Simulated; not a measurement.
Input:

Input:
```yaml
crystal:
  periodic: [false, false, false]
  atoms:
    - {symbol: Si, position_ang: [0.34014473, 0.35992564, 0.86450061]}
    - {symbol: F, position_ang: [1.00502106, 1.37272807, -0.30640806]}
    - {symbol: Cl, position_ang: [-0.81218917, -1.02314775, -0.54972565]}
basis:
  gaussian:
    orbitals: def2-TZVPD
hamiltonian:
  xc: {name: LC-wPBE}
total_charge: -1
magnetization: {spin_polarized: true, initial_magnetization: 1}
output: {forces: true}
```

Question: What final total energy does it print?

Answer: -849.43761 Eh (LC-wPBE/def2-TZVPD). The basis has 129 functions.
